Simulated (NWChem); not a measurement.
System: CH$_{2}$FNO$_{2}$Si; SMILES O1C=N[Si@]1(F)O

NWChem input:

```
start job
memory heap 200 mb stack 900 mb global 1100 mb
geometry units angstroms noautosym nocenter noautoz
  O      1.286390     1.307514     0.065077
  Si     0.003381     0.323700    -0.064504
  F     -1.332851     1.211321    -0.113372
  N      0.123166    -1.085579    -1.102677
  C      0.002093    -1.718968     0.007529
  O     -0.130243    -0.935934     1.121288
  H      1.166609     2.209818     0.376175
  H     -0.006160    -2.807822     0.167166
end
basis spherical
  O library pcsseg-1
  Si library pcsseg-1
  F library pcsseg-1
  N library pcsseg-1
  C library pcsseg-1
  H library pcsseg-1
end
dft
  xc kt2
  iterations 150
end
property
  shielding
end
task dft property
```

Parts of the log:

```
             Northwest Computational Chemistry Package (NWChem) 7.3.0
             --------------------------------------------------------

                             Geometry "geometry" -> ""
                             -------------------------

 Output coordinates in angstroms (scale by  1.889725989 to convert to a.u.)

  No.       Tag          Charge          X              Y              Z
 ---- ---------------- ---------- -------------- -------------- --------------
    1 O                    8.0000     1.28639000     1.30751400     0.06507700
    2 Si                  14.0000     0.00338100     0.32370000    -0.06450400
    3 F                    9.0000    -1.33285100     1.21132100    -0.11337200
    4 N                    7.0000     0.12316600    -1.08557900    -1.10267700
    5 C                    6.0000     0.00209300    -1.71896800     0.00752900
    6 O                    8.0000    -0.13024300    -0.93593400     1.12128800
    7 H                    1.0000     1.16660900     2.20981800     0.37617500
    8 H                    1.0000    -0.00616000    -2.80782200     0.16716600

 Effective nuclear repulsion energy (a.u.)     314.7336841220

                              NWChem Property Module
                              ----------------------

  itol2e modified to match energy
  convergence criterion.

                                 NWChem DFT Module
                                 -----------------

 Summary of "ao basis" -> "ao basis" (spherical)
 ------------------------------------------------------------------------------
       Tag                 Description            Shells   Functions and Types
 ---------------- ------------------------------  ------  ---------------------
 O                          pcsseg-1                 7       17   3s3p1d
 Si                         pcsseg-1                10       24   4s5p1d
 F                          pcsseg-1                 7       17   3s3p1d
 N                          pcsseg-1                 7       17   3s3p1d
 C                          pcsseg-1                 7       17   3s3p1d
 H                          pcsseg-1                 3        5   2s1p

  itol2e modified to match energy
  convergence criterion.

            General Information
            -------------------
          SCF calculation type: DFT
          Wavefunction type:  closed shell.
          No. of atoms     :     8
          No. of electrons :    54
           Alpha electrons :    27
            Beta electrons :    27
          Charge           :     0
          Spin multiplicity:     1
          Use of symmetry is: off; symmetry adaption is: off
          Maximum number of iterations: 150
          AO basis - number of functions:   119
                     number of shells:    51
          Convergence on energy requested:  1.00D-07
          Convergence on density requested:  1.00D-05
          Convergence on gradient requested:  5.00D-04

              XC Information
              --------------
                          KT2 Method XC Functional
                        Slater Exchange Functional  1.072 local
                           KT1 gradient correction  1.000 non-local
            Perdew 1991 LDA Correlation Functional  0.577 local

             Grid Information
             ----------------
          Grid used for XC integration:  fine
          Radial quadrature: Mura-Knowles
          Angular quadrature: Lebedev.
          Tag              B.-S. Rad. Rad. Pts. Rad. Cut. Ang. Pts.
          ---              ---------- --------- --------- ---------
          O                   0.60       70          12.0       590
          Si                  1.10      123          10.0       770
          F                   0.50       70          11.0       590
          N                   0.65       70          11.0       590
          C                   0.70       70          12.0       590
          H                   0.35       60          13.0       590
          Grid pruning is: on
          Number of quadrature shells:   593
          Spatial weights used:  Erf1

      Superposition of Atomic Density Guess
      -------------------------------------

 Sum of atomic energies:        -630.60804504

      Non-variational initial energy
      ------------------------------

 Total energy =    -633.029280
 1-e energy   =   -1496.858965
 2-e energy   =     549.096000
 HOMO         =      -0.383362
 LUMO         =       0.004374

   convergence    iter        energy       DeltaE   RMS-Dens  Diis-err
 ---------------- ----- ----------------- --------- --------- ---------
 d= 0,ls=0.0,diis     1   -641.2763387038 -9.56D+02  1.58D-02  1.64D+00
 d= 0,ls=0.0,diis     2   -640.9823564002  2.94D-01  1.04D-02  4.56D+00
 d= 0,ls=0.0,diis     3   -641.4151159479 -4.33D-01  4.19D-03  2.83D-01
 d= 0,ls=0.0,diis     4   -641.4195667751 -4.45D-03  2.18D-03  2.57D-01
 d= 0,ls=0.0,diis     5   -641.4455971003 -2.60D-02  4.34D-04  4.87D-03
  Resetting Diis
 d= 0,ls=0.0,diis     6   -641.4460246632 -4.28D-04  1.22D-04  3.27D-04
 d= 0,ls=0.0,diis     7   -641.4460632729 -3.86D-05  5.89D-05  2.24D-05
 d= 0,ls=0.0,diis     8   -641.4460590474  4.23D-06  3.62D-05  6.58D-05
 d= 0,ls=0.0,diis     9   -641.4460656180 -6.57D-06  6.56D-06  1.83D-06
 d= 0,ls=0.0,diis    10   -641.4460657814 -1.63D-07  2.33D-06  1.97D-07
 d= 0,ls=0.0,diis    11   -641.4460658014 -2.01D-08  6.42D-07  1.78D-08

         Total DFT energy =     -641.446065801437
      One electron energy =    -1501.311695038363
           Coulomb energy =      614.630473867803
    Exchange-Corr. energy =      -69.498528752903
 Nuclear repulsion energy =      314.733684122025

 Numeric. integr. density =       53.999999298662

                       DFT Final Molecular Orbital Analysis
                       ------------------------------------

 Vector   25  Occ=2.000000D+00  E=-3.341624D-01
              MO Center=  1.0D+00,  1.1D+00,  5.6D-02, r^2= 1.6D+00
   Bfn.  Coefficient  Atom+Function         Bfn.  Coefficient  Atom+Function
  ----- ------------  ---------------      ----- ------------  ---------------
     9      0.405772  1 O  pz                12      0.397985  1 O  pz
     6      0.214263  1 O  pz                 8     -0.150314  1 O  py
    11     -0.138775  1 O  py                61      0.105208  4 N  s
   100     -0.095428  6 O  py               103     -0.093122  6 O  py
     7      0.085173  1 O  px                10      0.079764  1 O  px

 Vector   26  Occ=2.000000D+00  E=-2.609576D-01
              MO Center=  4.7D-03, -1.0D+00, -1.1D-02, r^2= 2.1D+00
   Bfn.  Coefficient  Atom+Function         Bfn.  Coefficient  Atom+Function
  ----- ------------  ---------------      ----- ------------  ---------------
   102      0.358149  6 O  px                99      0.339024  6 O  px
    68     -0.315183  4 N  px                65     -0.308466  4 N  px
    96      0.179367  6 O  px                62     -0.151532  4 N  px
    82     -0.137172  5 C  px                85     -0.097340  5 C  px
     9     -0.065691  1 O  pz                79     -0.062283  5 C  px

 Vector   27  Occ=2.000000D+00  E=-2.548164D-01
              MO Center=  7.7D-02, -1.1D+00, -6.3D-01, r^2= 2.1D+00
   Bfn.  Coefficient  Atom+Function         Bfn.  Coefficient  Atom+Function
  ----- ------------  ---------------      ----- ------------  ---------------
    67      0.313249  4 N  pz                70      0.282330  4 N  pz
   101      0.258930  6 O  pz               104      0.253696  6 O  pz
    61     -0.205136  4 N  s                 66      0.179449  4 N  py
    60     -0.165039  4 N  s                 64      0.159610  4 N  pz
    20      0.154772  2 Si s                 69      0.145366  4 N  py

 Vector   28  Occ=0.000000D+00  E=-6.297171D-02
              MO Center=  5.0D-02, -1.2D+00, -2.0D-01, r^2= 2.5D+00
   Bfn.  Coefficient  Atom+Function         Bfn.  Coefficient  Atom+Function
  ----- ------------  ---------------      ----- ------------  ---------------
    85      0.603013  5 C  px                82      0.421832  5 C  px
    68     -0.396953  4 N  px                34     -0.316384  2 Si px
    65     -0.235470  4 N  px                 3      0.228959  1 O  s
   102     -0.194659  6 O  px                31     -0.190965  2 Si px
    79      0.189259  5 C  px                99     -0.134077  6 O  px

[...]

          -----------------------------------------
          Chemical Shielding Tensors (GIAO, in ppm)
          -----------------------------------------

                                NWChem CPHF Module
                                ------------------

  scftype          =     RHF
  nclosed          =       27
  nopen            =        0
  variables        =     2484
  # of vectors     =        3
  tolerance        = 0.10D-03
  level shift      = 0.00D+00
  max iterations   =       50
  max subspace     =       30

 SCF residual:    4.4218478207609385E-005

Iterative solution of linear equations
  No. of variables     2484
  No. of equations        3
  Maximum subspace       30
        Iterations       50
       Convergence  1.0D-04

   iter   nsub   residual    time
   ----  ------  --------  ---------
     1      3    2.95D-05      90.4

      Atom:    1  O
        Diamagnetic
    392.5617     13.0039      1.0239
     13.0039    400.9394      7.0740
      1.0239      7.0740    374.3291

        Paramagnetic
   -100.6419     27.6634     18.0147
     27.6634   -128.0869     -4.6341
     18.0147     -4.6341   -121.9686

        Total Shielding Tensor
    291.9198     40.6673     19.0387
     40.6673    272.8525      2.4399
     19.0387      2.4399    252.3604

           isotropic =     272.3776
          anisotropy =      83.1207

          Principal Components and Axis System
                 1           2           3
              327.7914    255.1892    234.1522

      1         0.7802      0.1913     -0.5956
      2         0.5871     -0.5526      0.5916
      3         0.2159      0.8112      0.5435

      Atom:    2  Si
        Diamagnetic
    883.6175     -0.4591     -0.0810
     -0.4591    887.5999     -1.0425
     -0.0810     -1.0425    881.3055

        Paramagnetic
   -481.9513     19.7862      6.5607
     19.7862   -472.1714     28.9815
      6.5607     28.9815   -487.5539

        Total Shielding Tensor
    401.6662     19.3271      6.4797
     19.3271    415.4285     27.9390
      6.4797     27.9390    393.7515

           isotropic =     403.6154
          anisotropy =      60.2536

          Principal Components and Axis System
                 1           2           3
              443.7845    393.8396    373.2222

      1         0.4255      0.8717      0.2430
      2         0.7655     -0.2036     -0.6103
      3         0.4826     -0.4457      0.7540

      Atom:    3  F
        Diamagnetic
    483.2550    -14.2054      1.1099
    -14.2054    471.6851     -0.8763
      1.1099     -0.8763    461.3264

        Paramagnetic
   -126.1854    -45.9470     -4.8824
    -45.9470   -189.7505     -1.4521
     -4.8824     -1.4521   -202.0754

        Total Shielding Tensor
    357.0696    -60.1524     -3.7724
    -60.1524    281.9346     -2.3285
     -3.7724     -2.3285    259.2510

           isotropic =     299.4184
          anisotropy =     136.5593

          Principal Components and Axis System
                 1           2           3
              390.4580    260.4717    247.3257

      1         0.8747     -0.1360      0.4653
      2        -0.4845     -0.2781      0.8294
      3        -0.0166      0.9509      0.3091

      Atom:    4  N
        Diamagnetic
    304.8750      0.3431     -2.2939
      0.3431    332.1787     -5.4864
     -2.2939     -5.4864    326.0434

        Paramagnetic
   -174.9770      5.8160     16.4339
      5.8160   -486.3683    -28.1175
     16.4339    -28.1175   -313.9358

        Total Shielding Tensor
    129.8979      6.1591     14.1400
      6.1591   -154.1897    -33.6039
     14.1400    -33.6039     12.1076

           isotropic =      -4.0614
          anisotropy =    -235.3884

          Principal Components and Axis System
                 1           2           3
             -160.9870    131.5885     17.2143

      1        -0.0301      0.9933     -0.1116
      2         0.9808      0.0078     -0.1950
      3         0.1929      0.1153      0.9744

      Atom:    5  C
        Diamagnetic
    237.6387     -0.3740     -3.4914
     -0.3740    258.1610      2.1304
     -3.4914      2.1304    268.1095

        Paramagnetic
   -146.1289      8.7010     13.9039
      8.7010   -323.7661    -59.0289
     13.9039    -59.0289   -259.7835

        Total Shielding Tensor
     91.5098      8.3270     10.4125
      8.3270    -65.6051    -56.8985
     10.4125    -56.8985      8.3261

           isotropic =      11.4103
          anisotropy =    -163.0531

          Principal Components and Axis System
                 1           2           3
              -97.2918     92.8076     38.7151

      1        -0.0650      0.9933     -0.0956
      2         0.8758      0.0109     -0.4825
      3         0.4782      0.1151      0.8707

      Atom:    6  O
        Diamagnetic
    376.3038     -0.4851     -2.5074
     -0.4851    407.9836      3.0816
     -2.5074      3.0816    397.0382

        Paramagnetic
   -329.5071     -8.9168     -8.9039
     -8.9168   -429.1983     83.9360
     -8.9039     83.9360   -272.2532

        Total Shielding Tensor
     46.7968     -9.4019    -11.4112
     -9.4019    -21.2147     87.0176
    -11.4112     87.0176    124.7850

           isotropic =      50.1224
          anisotropy =     175.4255

          Principal Components and Axis System
                 1           2           3
              167.0727    -61.9244     45.2188

      1        -0.1182      0.0343      0.9924
      2         0.4214      0.9067      0.0189
      3         0.8991     -0.4205      0.1217

      Atom:    7  H
        Diamagnetic
     23.8897      2.7421      0.4186
      2.7421     43.7840      7.4207
      0.4186      7.4207     21.5774

        Paramagnetic
     -0.9697      0.0023      0.4091
      0.0023     -4.6713     -1.8899
      0.4091     -1.8899      1.0987

        Total Shielding Tensor
     22.9201      2.7444      0.8277
      2.7444     39.1127      5.5307
      0.8277      5.5307     22.6760

           isotropic =      28.2363
          anisotropy =      19.5187

          Principal Components and Axis System
                 1           2           3
               41.2487     22.4718     20.9883

      1         0.1545      0.9880      0.0062
      2         0.9450     -0.1460     -0.2927
      3         0.2883     -0.0511      0.9562

      Atom:    8  H
        Diamagnetic
     20.9071     -0.0246     -0.3332
     -0.0246     41.6034     -1.3901
     -0.3332     -1.3901     23.8841

        Paramagnetic
      0.2559      0.1279      0.1588
      0.1279    -16.2015      0.7844
      0.1588      0.7844     -1.1431

        Total Shielding Tensor
     21.1630      0.1034     -0.1743
      0.1034     25.4018     -0.6057
     -0.1743     -0.6057     22.7411

           isotropic =      23.1020
          anisotropy =       3.6534

          Principal Components and Axis System
                 1           2           3
               25.5376     22.6247     21.1436

      1         0.0316     -0.1006      0.9944
      2         0.9764      0.2156     -0.0092
      3        -0.2135      0.9713      0.1050
```

Level: KT2/pcSseg-1, GIAO. The geometry was optimised at PBE0/def2-SVP. The printed shielding anisotropy is the first printed principal value minus the mean of the other two.
